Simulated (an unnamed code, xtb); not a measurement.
**Relative energy of two structures of C2H6Sn2**

We compare X, a singlet given by its coordinates, with Y, a singlet given by its coordinates. Both are isolated molecules in the gas phase, relaxed with B3LYP-D3(BJ)/def2-SVP.

X (Å):

```json
{"atom": "C", "x (Å)": "0.9560", "y (Å)": "-1.3365", "z (Å)": "-2.0710"}
{"atom": "C", "x (Å)": "0.8393", "y (Å)": "-1.5741", "z (Å)": "-0.5702"}
{"atom": "Sn", "x (Å)": "0.7098", "y (Å)": "0.2122", "z (Å)": "0.7849"}
{"atom": "Sn", "x (Å)": "2.7199", "y (Å)": "-1.9486", "z (Å)": "0.5991"}
{"atom": "H", "x (Å)": "1.2182", "y (Å)": "-2.2566", "z (Å)": "-2.6252"}
{"atom": "H", "x (Å)": "1.7348", "y (Å)": "-0.5915", "z (Å)": "-2.3140"}
{"atom": "H", "x (Å)": "0.0146", "y (Å)": "-0.9623", "z (Å)": "-2.5139"}
{"atom": "H", "x (Å)": "0.0662", "y (Å)": "-2.3154", "z (Å)": "-0.3138"}
{"atom": "H", "x (Å)": "1.5081", "y (Å)": "-1.1758", "z (Å)": "2.0324"}
{"atom": "H", "x (Å)": "2.7242", "y (Å)": "0.0844", "z (Å)": "0.5349"}
```

Close contacts (Å): C1–C2 1.52, C2–Sn3 2.25, C2–Sn4 2.25, Sn3–Sn4 2.96, C1–H5 1.11, C1–H6 1.10, C1–H7 1.11, C2–H8 1.10, Sn3–H9 2.03, Sn3–H10 2.03, Sn4–H9 2.03, Sn4–H10 2.03.

Y (Å):

```xyz
10

C    -0.2757   -1.6312    0.8726
C     0.4884   -0.2865   -1.8289
Sn    1.8101   -1.2027   -0.2662
Sn   -0.2920    0.8917   -0.1186
H    -0.3295   -2.6421    0.4298
H     0.9820    0.2746   -2.6360
H     1.5554    0.6570    0.5622
H    -1.3114   -1.2554    0.7428
H    -0.0859   -1.7126    1.9519
H    -0.2663   -0.9760   -2.2345
```

Close contacts (Å): C1–Sn3 2.41, C1–Sn4 2.71, C2–Sn3 2.24, C2–Sn4 2.22, Sn3–Sn4 2.97, C1–H5 1.10, C1–H8 1.11, C1–H9 1.10, C2–H6 1.10, C2–H10 1.10, Sn3–H7 2.05, Sn4–H7 1.98.

Problem. Estimate which is lower in electronic energy at CCSD(T)/def2-SVP + ΔMP2/def2-TZVPP, and by roughly how much.

Solution. Too close to call at this level: CCSD(T)/def2-SVP + ΔMP2/def2-TZVPP gives E(Y) − E(X) = +0.16 kcal/mol.

The same difference at several levels:

```csv
level,geometry,E(Y) − E(X) (kcal/mol),departure from the last row (kcal/mol),"job, with rough time for the two"
B3LYP-D3(BJ)/def2-SVP,B3LYP-D3(BJ)/def2-SVP,+2.80,+2.65,"optimisation, 1.7 min"
HF/def2-SVP,B3LYP-D3(BJ)/def2-SVP,+4.67,+4.52,part of the CCSD(T) run
MP2/def2-SVP,B3LYP-D3(BJ)/def2-SVP,+3.71,+3.55,part of the CCSD(T) run
CCSD(T)/def2-SVP,B3LYP-D3(BJ)/def2-SVP,+4.67,+4.51,single point
CCSD(T)/def2-SVP + ΔMP2/def2-TZVPP,B3LYP-D3(BJ)/def2-SVP,+0.16,,"single point, 64 s"
```

The largest departure from CCSD(T)/def2-SVP + ΔMP2/def2-TZVPP is that of HF/def2-SVP, 4.52 kcal/mol. Levels run at GFN2-xTB geometries aren't shown. The last row adds to CCSD(T) the change of the MP2 difference between the two basis sets, here −4.51 kcal/mol, a large step that makes the value less sure.

With harmonic frequencies from B3LYP-D3(BJ)/def2-SVP (ideal gas, rigid rotor, one conformer each, 298.15 K, 1 atm): on the last row, ΔE + ΔZPE = +0.30 kcal/mol. A mode under 50 cm⁻¹ makes harmonic enthalpies and free energies unreliable, so none is given.

The correlated steps freeze 10 core orbitals; the filled d shell of Sn is correlated, in a basis made for valence electrons. Atoms past krypton carry core potentials in the def2 sets and no spin–orbit term is included. Run with the unnamed code; the last row on 2 threads of Intel(R) Xeon(R) Processor @ 2.70GHz on a shared host.
